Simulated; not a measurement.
Reaction (cleavage of the Si–B bond): `CB(C)[SiH3]` + `C[O][Ga]([OH])[SH]` → `C[O][Ga]([SH])[O][SiH3]` + `CBC`

Program: an electronic-structure code. Geometries: PBE0-D4/def2-TZVP. ΔE: electronic, gas phase. CCSD(T)/CBS is the MP2 limit (def2-TZVPP, def2-QZVPP) plus CCSD(T) − MP2 in def2-TZVPP, frozen cores. For Ga outer-core shells are correlated without core-valence functions, which leaves a few kJ/mol of doubt a bond. Scalar relativity is left out up to krypton. One conformer a species, not always the lowest.

```
                  species  CCSD/CBS(def2) energy (Eh)
            `CB(C)[SiH3]`                  -395.36226
     `C[O][Ga]([OH])[SH]`                 -2513.16774
`C[O][Ga]([SH])[O][SiH3]`                 -2803.48102
                    `CBC`                  -105.09543
```

Question: Work out ΔE.

Answer: ΔE = (-2803.48102) + (-105.09543) − (-395.36226) − (-2513.16774) = -0.04645 Eh = -29.1 kcal/mol. CCSD(T)/CBS gives -28.2 kcal/mol.

Largest T1 diagnostic among the species: 0.014.

In def2-TZVPP, CCSD(T) changes the Hartree–Fock value by +7.3 kcal/mol (the triples alone add +0.9 kcal/mol) and MP2 changes it by +5.8 kcal/mol. From PBE to PBE0 (25 % exact exchange), in def2-TZVPP and without D4, ΔE moves by −2.5 kcal/mol.

Wall-clock times of runs on species here (10 to 13 atoms): PBE0-D4/def2-TZVPP single point (4 runs), 2.2 to 6 s each on 2 to 4 threads, plus one NVIDIA H100 GPU for one of the runs; PBE0-D4/def2-TZVP vibrational analysis (2 runs), 88 s to 1.8 min each on 2 to 4 threads. They ran on AMD EPYC 7R13 or Arm Neoverse V2 (where recorded). Some hosts and some GPUs were shared, and the program was a development build.
